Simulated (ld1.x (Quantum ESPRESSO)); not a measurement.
Which change was made? (Pu, RRKJ)

| Property | Result |
| --- | --- |
| Element | Pu |
| Generator | ld1.x (Quantum ESPRESSO) 7.5 |
| Type | norm-conserving RRKJ (Kleinman–Bylander form) |
| Functional | PBE |
| Relativity | scalar-relativistic |
| Frozen core | [Xe] 4f14 5d10 |
| Valence charge | 16 |
| Reference configuration | 5f6 6s2 6p6 6d0 7s2 7p0 |
| Partial waves | 6p (bound): rc 2.15 bohr; 6d (bound, empty): rc 3.90 bohr; 5f (bound): rc 1.70 bohr; 6s (bound): rc 1.85 bohr |
| Local potential | the s channel |
| Core correction | none |
| rho0 | 0.01 |

Occupied shells without a wave of their own: 7s. They enter only through the test configuration that unscreens the potential.

Cutoffs, loose and tight: the cutoffs (Ry, on a coarse ladder) from which the occupation-weighted sum of valence levels, in a spherical-Bessel basis at the reference potential, stays within 10 and 1 mRy of its value at 400 Ry. They do not see the model core or the augmentation charge, which bear on the density cutoff. Test errors are all-electron minus pseudo excitation energies from the reference, over the configurations 5f6 6s2 6p6 6d0 7s1 7p0; 5f6 6s2 6p6 6d0 7s0 7p0; 5f5 6s2 6p6 6d0 7s0 7p0; 5f5 6s2 6p6 6d1 7s2 7p0; 5f6 6s2 6p5 6d0 7s2 7p0; 5f6 6s2 6p6 6d0 7s1 7p1; 5f5 6s2 6p6 6d1 7s1 7p0; variants that change the core or the reference have their own tests.

The base gives: outcome: generated, misses its reference levels by 0.25 eV; cutoff, loose: 80 Ry; cutoff, tight: 100 Ry; bound ghosts: none; largest test error (meV): -1326.

Task: After one change the result is: outcome: generated, misses its reference levels by 0.25 eV; cutoff, loose: 120 Ry; cutoff, tight: 200 Ry; bound ghosts: none; largest test error (meV): -1349. Which change was it?
A. wave 5f (bound): rc 1.70 bohr becomes 5f (bound): rc 2.48 bohr
B. wave 5f (bound): rc 1.70 bohr becomes 5f (bound): rc 1.40 bohr
C. wave 5f (bound): rc 1.70 bohr becomes 5f (bound): rc 1.08 bohr

Result: C. The others give: wave 5f (bound): rc 1.70 bohr becomes 5f (bound): rc 2.48 bohr → outcome: generated, misses its reference levels by 0.25 eV; cutoff, loose: 50 Ry; cutoff, tight: 80 Ry; bound ghosts: none; largest test error (meV): -1192 | wave 5f (bound): rc 1.70 bohr becomes 5f (bound): rc 1.40 bohr → outcome: generated, misses its reference levels by 0.25 eV; cutoff, loose: 100 Ry; cutoff, tight: 110 Ry; bound ghosts: none; largest test error (meV): -1343.

Cost: 4 timed runs behind this took 2.5 s of wall time each, on one thread (processor not recorded).
